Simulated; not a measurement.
C₂H₆BO₂, charge +1, singlet, geometry from GFN2-xTB (a state made from the parent by changing its charge); B3LYP/STO-3G.

The program was given this input:
Input:
```yaml
crystal:
  periodic: [false, false, false]
  atoms:
    - {symbol: C, position_ang: [2.57107882, 0.39812957, 0.27643580]}
    - {symbol: O, position_ang: [1.18896091, 0.12638107, 0.27170572]}
    - {symbol: B, position_ang: [0.00093507, -0.00662441, 0.00002942]}
    - {symbol: O, position_ang: [-1.17715504, -0.21001889, -0.27133430]}
    - {symbol: C, position_ang: [-2.58048468, -0.33149444, -0.27673172]}
    - {symbol: H, position_ang: [2.72426115, 1.46650936, 0.43936468]}
    - {symbol: H, position_ang: [3.02888197, -0.17135893, 1.08740417]}
    - {symbol: H, position_ang: [3.00306109, 0.09881213, -0.67998314]}
    - {symbol: H, position_ang: [-2.91391717, -0.73034551, 0.68278765]}
    - {symbol: H, position_ang: [-3.02319774, 0.65128439, -0.44876934]}
    - {symbol: H, position_ang: [-2.86177643, -1.01248767, -1.08214696]}
basis:
  gaussian:
    orbitals: STO-3G
    occupation: {up: {"A": 10, "B": 9}, down: {"A": 10, "B": 9}}
hamiltonian:
  xc: b3lyp
total_charge: 1
```

It wrote (shortened):

```
Functional definition: B3LYP
the irreps are read with x along [-0.001, 0.004, 1.000], y along [-0.990, -0.140, 0.000] and z along [0.140, -0.990, 0.004] of the geometry given
438 factors; integrals over basis functions are off by at most 3.9e-5 eV
mean field evaluation 1: about -6845.7412 eV, gradient 2.4e1 eV
mean field evaluation 2: about -6847.4184 eV, gradient 6.7e-1 eV
mean field evaluation 4: about -6847.3460 eV, gradient 2.2e-1 eV
mean field evaluation 8: about -6847.3462 eV, gradient 2.5e-6 eV
mean field -6847.34622383 eV, -251.6353324278 hartree, gradient 2.5e-6 eV, S^2 0.000000; 0 other end points of the search recorded, 0 dependent functions left out
reference -6847.34644654 eV, -251.6353406123 hartree; 19, 19 occupied and 12, 12 virtual orbitals, 438 factors
Total energy: -6847.34644654 eV, -251.6353406123 hartree
```
